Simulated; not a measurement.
Reactions of BrFGeH₂, SMILES `[F][GeH2][Br]`.

Gas-phase electronic energies from the program, PBE0-D4/def2-TZVP geometries. CCSD(T)/CBS is the MP2 limit (def2-TZVPP, def2-QZVPP) plus CCSD(T) − MP2 in def2-TZVPP, frozen cores. This one scheme is used for every species, atoms too. DFT in def2-TZVPP. No spin–orbit coupling; open shells (•) take unrestricted orbitals. Spin–orbit coupling would lower the free atoms: clearly for Br. def2 core potentials past Kr. For Br, Ge, Te outer-core shells are correlated without core-valence functions, so the limit isn't a true one: a few kJ/mol of doubt a bond, and 10 to 20 or more in all where bonds break to atoms. Scalar relativity is left out up to krypton. Each species was taken in one conformer, which may not be the lowest.

```json
{"reaction": "`[F][GeH2][Br]` + `[NH2][GeH3]` → `[F][GeH2][NH][GeH3]` + HBr", "CCSD/CBS(def2) (kJ/mol)": "47", "revPBE-D4 (kJ/mol)": "55"}
{"reaction": "`[F][GeH2][Br]` → Br• + `[F][GeH2]`•", "CCSD/CBS(def2) (kJ/mol)": "382", "revPBE-D4 (kJ/mol)": "359"}
{"reaction": "`[F][GeH2][Br]` + `[CH3][Zn][TeH]` → `[CH3][Zn][Te][GeH2][F]` + HBr", "CCSD/CBS(def2) (kJ/mol)": "-4", "revPBE-D4 (kJ/mol)": "-3"}
{"reaction": "`[F][GeH2][Br]` → HBr + `[F][GeH]`", "CCSD/CBS(def2) (kJ/mol)": "195", "revPBE-D4 (kJ/mol)": "180"}
{"reaction": "`[F][GeH2][Br]` + HCl → `[Cl][GeH2][Br]` + H–F", "CCSD/CBS(def2) (kJ/mol)": "-15", "revPBE-D4 (kJ/mol)": "-15"}
{"reaction": "`[F][GeH2][Br]` + fluoromethane → `F[CH2][GeH2][Br]` + H–F", "CCSD/CBS(def2) (kJ/mol)": "79", "revPBE-D4 (kJ/mol)": "77"}
{"reaction": "`[F][GeH2][Br]` + CH₄ → `[CH3][GeH2][Br]` + H–F", "CCSD/CBS(def2) (kJ/mol)": "62", "revPBE-D4 (kJ/mol)": "68"}
{"reaction": "`[F][GeH2][Br]` + H₂ → `[GeH3][Br]` + H–F", "CCSD/CBS(def2) (kJ/mol)": "32", "revPBE-D4 (kJ/mol)": "42"}
{"reaction": "`[F][GeH2][Br]` + H₂O → `[OH][GeH2][F]` + HBr", "CCSD/CBS(def2) (kJ/mol)": "44", "revPBE-D4 (kJ/mol)": "45"}
{"reaction": "`[F][GeH2][Br]` + HBr → `[Br][GeH2][Br]` + H–F", "CCSD/CBS(def2) (kJ/mol)": "-24", "revPBE-D4 (kJ/mol)": "-23"}
```

Task: Give the CCSD(T)/CBS values in the same order. (Best estimate.)

Result: the program gave: 45, 391, -8, 197, -16, 77, 61, 35, 43, -25 kJ/mol.

Largest T1 diagnostic: 0.014, for `[F][GeH]`.

Wall-clock times of runs on species here (2 to 10 atoms): revPBE-D4/def2-TZVPP single point (20 runs), 0.1 to 3 s each on 2 to 4 threads, plus one NVIDIA H100 GPU for one of the runs; PBE0-D4/def2-TZVPP single point (20 runs), 0.05 to 4.9 s each on 2 to 4 threads, plus one NVIDIA H100 GPU for one of the runs; PBE0-D4/def2-TZVP relaxation (20 runs), 0.15 to 24 s each on 2 to 4 threads, plus one NVIDIA H100 GPU for 2 of the runs; PBE0-D4/def2-TZVP vibrational analysis (20 runs), 0.15 s to 3.5 min each on 2 to 4 threads, plus one NVIDIA H100 GPU for 2 of the runs. They ran on AMD EPYC 7R13 or Arm Neoverse V2 (where recorded). Some hosts and some GPUs were shared, so the times are rough. The program was a development build.
